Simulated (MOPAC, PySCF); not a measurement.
C5H8, SMILES `C1C(C)(C)C=1`, neutral singlet in the gas phase. 

Cartesian coordinates (Å):
SMILES: CC1(C)C=C1
```xyz
13

C     -0.2385     1.3067    -0.6058
C      0.1063    -0.0316     0.0262
C     -1.1114    -0.9063     0.2733
C      1.3075    -0.1481     0.9255
C      1.4425    -0.6676    -0.2482
H     -0.7368     1.1678    -1.5700
H     -0.9209     1.8768     0.0318
H      0.6564     1.9077    -0.7690
H     -1.6383    -1.1177    -0.6621
H     -1.8225    -0.4087     0.9398
H     -0.8285    -1.8567     0.7265
H      1.7280     0.0702     1.8923
H      2.0561    -1.1924    -0.9603
```
Charge 0, multiplicity 1.

All levels are single points at this geometry (B3LYP-D3(BJ)/def2-TZVP); Pople sets use spherical d functions. Orbital energies aren't observables, and empty levels follow the basis.

```json
[
 {"level": "B3LYP-D3(BJ)/def2-TZVP in PySCF", "HOMO (eV)": "-6.98", "LUMO (eV)": "-0.10", "gap (eV)": "6.87", "dipole (D)": "0.32", "vertical IE, Delta-SCF (eV)": "–"},
 {"level": "PBE-D3(BJ)/def2-TZVP in PySCF", "HOMO (eV)": "-6.07", "LUMO (eV)": "-0.92", "gap (eV)": "5.15", "dipole (D)": "0.31", "vertical IE, Delta-SCF (eV)": "–"},
 {"level": "B3LYP/3-21G in PySCF", "HOMO (eV)": "-6.79", "LUMO (eV)": "0.54", "gap (eV)": "7.34", "dipole (D)": "0.38", "vertical IE, Delta-SCF (eV)": "–"},
 {"level": "B3LYP/6-311+G** in PySCF", "HOMO (eV)": "-7.00", "LUMO (eV)": "-0.23", "gap (eV)": "6.76", "dipole (D)": "0.29", "vertical IE, Delta-SCF (eV)": "–"},
 {"level": "BP86/6-31G* in PySCF", "HOMO (eV)": "-5.84", "LUMO (eV)": "-0.50", "gap (eV)": "5.34", "dipole (D)": "0.35", "vertical IE, Delta-SCF (eV)": "–"},
 {"level": "M06-2X/6-31G* in PySCF", "HOMO (eV)": "-8.21", "LUMO (eV)": "1.64", "gap (eV)": "9.85", "dipole (D)": "0.41", "vertical IE, Delta-SCF (eV)": "–"},
 {"level": "PBE/6-31G* in PySCF", "HOMO (eV)": "-5.74", "LUMO (eV)": "-0.40", "gap (eV)": "5.35", "dipole (D)": "0.35", "vertical IE, Delta-SCF (eV)": "9.06"},
 {"level": "SVWN5/6-31G* in PySCF", "HOMO (eV)": "-5.88", "LUMO (eV)": "-0.61", "gap (eV)": "5.27", "dipole (D)": "0.32", "vertical IE, Delta-SCF (eV)": "9.26"},
 {"level": "HF/3-21G in PySCF", "HOMO (eV)": "-9.56", "LUMO (eV)": "4.89", "gap (eV)": "14.46", "dipole (D)": "0.47", "vertical IE, Delta-SCF (eV)": "–"},
 {"level": "HF/6-31G* in PySCF", "HOMO (eV)": "-9.50", "LUMO (eV)": "4.89", "gap (eV)": "14.40", "dipole (D)": "0.46", "vertical IE, Delta-SCF (eV)": "8.12"},
 {"level": "HF/STO-3G in PySCF", "HOMO (eV)": "-8.15", "LUMO (eV)": "8.96", "gap (eV)": "17.11", "dipole (D)": "0.41", "vertical IE, Delta-SCF (eV)": "–"},
 {"level": "PM6 in MOPAC", "HOMO (eV)": "-10.17", "LUMO (eV)": "1.12", "gap (eV)": "11.30", "dipole (D)": "0.33", "vertical IE, Delta-SCF (eV)": "–"},
 {"level": "PM7 in MOPAC", "HOMO (eV)": "-10.25", "LUMO (eV)": "0.92", "gap (eV)": "11.17", "dipole (D)": "0.20", "vertical IE, Delta-SCF (eV)": "–"}
]
```
